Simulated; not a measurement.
Reactions of CH8N2SSi (`CN[SiH](N)S`).

Program: an electronic-structure code. Geometries: PBE0-D4/def2-TZVP. ΔE: electronic, gas phase. CCSD(T)/CBS is the MP2 limit (def2-TZVPP, def2-QZVPP) plus CCSD(T) − MP2 in def2-TZVPP, frozen cores. This one scheme is used for every species. Functionals use def2-TZVPP. B3LYP here is the variant with VWN-RPA as its local correlation; programs differ in this. def2 core potentials past Kr. For In outer-core shells are correlated without core-valence functions, which leaves a few kJ/mol of doubt a bond. One conformer a species, not always the lowest.

```csv
reaction,ωB97X-V (kcal/mol),r2SCAN-D4 (kcal/mol),B3LYP-D4 (kcal/mol)
`CN[SiH](N)S` + `[NH2][Al]([F])[F]` → `C[NH][Al]([F])[F]` + `N[SiH](N)S`,1.1,1.0,1.1
`CN[SiH](N)S` + `CN[SiH]([SiH3])Cl` → `CN[SiH](S)Cl` + `CN[SiH](N)[SiH3]`,3.3,3.1,3.2
`CN[SiH](N)S` + `C[N](C)[In]([OH])[F]` → `CN[SiH](N)O` + `C[N](C)[In]([F])[SH]`,-26.3,-26.7,-26.9
`CN[SiH](N)S` + CH₄ → `CN[SiH](C)N` + H₂S,17.7,19.0,18.2
`CN[SiH](N)S` + HCl → `N[SiH](S)Cl` + CH₃NH₂,-9.8,-10.1,-9.3
`CN[SiH](N)S` + HCl → `CN[SiH](S)Cl` + NH₃,-10.9,-11.3,-10.9
`CN[SiH](N)S` + H₂ → `CN[SiH2]N` + H₂S,12.6,14.8,13.0
`CN[SiH](N)S` + `NBCl` → `CNBCl` + `N[SiH](N)S`,-1.9,-2.1,-1.8
`CN[SiH](N)S` → `C[Si](N)(N)S`,-20.0,-21.5,-20.0
`CN[SiH](N)S` + `FB[SiH3]` → `N[SiH]([SiH3])S` + `CNBF`,-23.1,-24.6,-24.3
```

(1) Give the CCSD(T)/CBS values in the same order. (An estimate is asked.)

Largest T1 diagnostic: 0.016, for `C[N](C)[In]([OH])[F]`.

Answers

(1) Computed: 1.2, 3.3, -26.2, 18.1, -9.2, -10.8, 13.5, -2.2, -21.1, -22.9 kcal/mol.

Wall-clock times of runs on species here (2 to 15 atoms): PBE0-D4/def2-TZVPP single point (25 runs), 0.05 to 7 s each on 2 to 4 threads, plus one NVIDIA H100 GPU for 3 of the runs; PBE0-D4/def2-TZVP vibrational analysis (18 runs), 0.15 s to 6.6 min each on 2 to 4 threads. They ran on various AMD EPYC, Arm Neoverse and Intel Xeon processors (where recorded). Some hosts and some GPUs were shared, and the program was a development build.
